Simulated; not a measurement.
Reactions of `FB(S)Cl`.

Computed with an electronic-structure code on PBE0-D4/def2-TZVP structures; ΔE is electronic, products minus reactants. CCSD(T)/CBS is the MP2 limit (def2-TZVPP, def2-QZVPP) plus CCSD(T) − MP2 in def2-TZVPP, frozen cores. This one scheme is used for every species, atoms too. Functionals use def2-TZVPP. Open shells (•) are unrestricted, without spin–orbit coupling. Spin–orbit coupling would lower the free atoms: a little for B, Cl, F, S. Each species was taken in one conformer, which may not be the lowest.

```
                                   reaction  PBE0-D4 (kJ/mol)
              `FB(S)Cl` + H₂ → `SBCl` + H–F               104
       `FB(S)Cl` + CH₃NH₂ → `CNB(F)S` + HCl               -35
        `FB(S)Cl` → B• + Cl• + F• + H• + S•              1880
                 `FB(S)Cl` → `F[B]S`• + Cl•               505
                 `FB(S)Cl` → `S[B]Cl`• + F•               672
  `FB(S)Cl` + `N=C=O` → `O=C=NB(F)Cl` + H₂S               -31
      `FB(S)Cl` + `C=O` → `O=CB(S)Cl` + H–F               131
       `FB(S)Cl` + `C=N` → `N=CB(F)S` + HCl                75
          `FB(S)Cl` + NH₃ → `NB(S)Cl` + H–F                18
`FB(S)Cl` + silanol → `O[SiH2]B(F)Cl` + H₂S                85
```

Task: Give the CCSD(T)/CBS values in the same order. (Estimate.)

Result: the program gave: 100, -38, 1857, 511, 692, -34, 129, 73, 17, 86 kJ/mol.

Largest T1 diagnostic: 0.018, for `N=C=O`.

Wall times of runs on species here (2 to 10 atoms): PBE0-D4/def2-TZVPP single point (20 runs), 0.05 to 4.7 s each on 2 to 4 threads; PBE0-D4/def2-TZVP vibrational analysis (19 runs), 0.15 s to 3.2 min each on 2 threads. They ran on various AMD EPYC, Arm Neoverse and Intel Xeon processors (where recorded). Some hosts were shared, and the program was a development build.
